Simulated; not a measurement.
Cost and result up the ladder for fac-MoCl3(NCMe)3 (C6H9Cl3MoN3) (22 atoms). The state is a quartet with charge 0. Geometry: PBE-D4/def2-SVP.

Cartesian coordinates in Å:
```
C -0.627 1.398 -2.293
C -0.972 1.582 -3.689
C -2.023 -0.999 1.593
C -3.027 -1.946 2.034
C 2.606 -0.767 0.460
C 3.787 -1.602 0.363
Cl 0.709 1.250 3.182
Cl 1.734 3.011 0.329
Cl -1.669 2.843 1.156
Mo 0.144 1.337 0.879
N -0.348 1.293 -1.159
N -1.221 -0.206 1.271
N 1.675 -0.061 0.564
H -0.182 2.169 -4.202
H -1.929 2.137 -3.774
H -1.081 0.607 -4.206
H -4.037 -1.492 1.962
H -2.846 -2.227 3.092
H -3.008 -2.866 1.416
H 4.062 -1.992 1.365
H 4.640 -1.009 -0.027
H 3.614 -2.462 -0.316
```

The program on 2 threads of AMD EPYC 7R13 on a shared host and a share (18 GiB) of an NVIDIA H100 80GB HBM3. Times are rough, and most runs start from the orbitals of an earlier one. ωB97M-V/def2-TZVP serves as the yardstick here, not as an exact answer. Differences are given only for rows in sets of like size (and for xTB, whose basis is part of the method), since another set adds its own error. Binding counts from free atoms at the same level (C triplet, Cl doublet, Mo septet, N quartet, H doublet; other spins of the atoms weren't run), without zero-point energy or a counterpoise term.

In the def2 sets Mo takes a core potential; there is no spin–orbit coupling. Single mean-field runs in def2-TZVP are fitted with def2-universal-jkfit. No other spin state of charge 0 was run. Another isomer (quartet) lies 0.20 eV lower at PBE0-D4/def2-TZVP; other spin states weren't run for this one.

Run but left out: MP2/def2-TZVP (⟨S²⟩ 4.01, where a pure state has 3.75).

```
                         level  functions  binding energy per atom (eV)  difference from ωB97M-V/def2-TZVP (eV)
           r2SCAN-D4/def2-TZVP        484                          4.29                                    0.00
               PBE-D4/def2-SVP        256                          4.52                                       –
             ωB97M-V/def2-TZVP        484                          4.29                                    0.00
              PBE0-D4/def2-SVP        256                          4.36                                       –
PBE-D4/def2-TZVP (with forces)        484                          4.46                                    0.17
             PBE0-D4/def2-TZVP        484                          4.31                                    0.01
```

Estimate how long each takes.

PBE0-D4/def2-SVP 4.1 s; PBE-D4/def2-SVP 6.5 s; PBE0-D4/def2-TZVP 7 s; PBE-D4/def2-TZVP (with forces) 10 s; r2SCAN-D4/def2-TZVP 11 s; ωB97M-V/def2-TZVP 12 s. On shared hardware such times vary by a factor of up to 3.
